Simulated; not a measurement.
Reactions of CH8AlFSi2 (`F[CH2][Al]([SiH3])[SiH3]`).

Gas-phase electronic energies from the program, PBE0-D4/def2-TZVP geometries. CBS: MP2 limit from def2 TZ/QZ plus the TZ coupled-cluster correction, frozen cores. This one scheme is used for every species, atoms too. DFT in def2-TZVPP. Open shells (•) are unrestricted, without spin–orbit coupling. Spin–orbit coupling would lower the free atoms: a little for Al, C, F, Si. For Ge outer-core shells are correlated without core-valence functions, so the limit isn't a true one: a few kJ/mol of doubt a bond, and 10 to 20 or more in all where bonds break to atoms. Scalar relativity is left out up to krypton. Each species was taken in one conformer, which may not be the lowest.

```csv
reaction,HF/CBS(def2) (kcal/mol),CCSD/CBS(def2) (kcal/mol),ωB97M-V (kcal/mol),CCSD(T)/CBS(def2) (kcal/mol)
`F[CH2][Al]([SiH3])[SiH3]` → `C[SiH2][Al]([F])[SiH3]`,-70.9,-72.2,-69.9,-72.1
`F[CH2][Al]([SiH3])[SiH3]` + `[OH][Ge][F]` → `[F][Ge][O][SiH3]` + `F[CH2][AlH][SiH3]`,-28.0,-21.5,-21.5,-20.7
`F[CH2][Al]([SiH3])[SiH3]` + `NC(N)(F)F` → `NC(F)(F)N[SiH3]` + `F[CH2][AlH][SiH3]`,-11.6,-8.7,-9.9,-8.3
`F[CH2][Al]([SiH3])[SiH3]` + silanol → disiloxane + `F[CH2][AlH][SiH3]`,-30.6,-23.6,-23.5,-22.5
`F[CH2][Al]([SiH3])[SiH3]` → Al• + C• + F• + 8 H• + 2 Si•,707.3,933.6,941.8,943.7
```

Largest T1 diagnostic: 0.018, for Al•.

Wall times of runs on species here (4 to 13 atoms): PBE0-D4/def2-TZVPP single point (9 runs), 0.65 to 9.6 s each; CCSD(T)/def2-TZVPP single point (9 runs), 5 s to 7.5 min each. They ran on 2 to 4 threads of various AMD EPYC, Arm Neoverse and Intel Xeon processors (where recorded). Some hosts were shared with other jobs. The program was a development build.
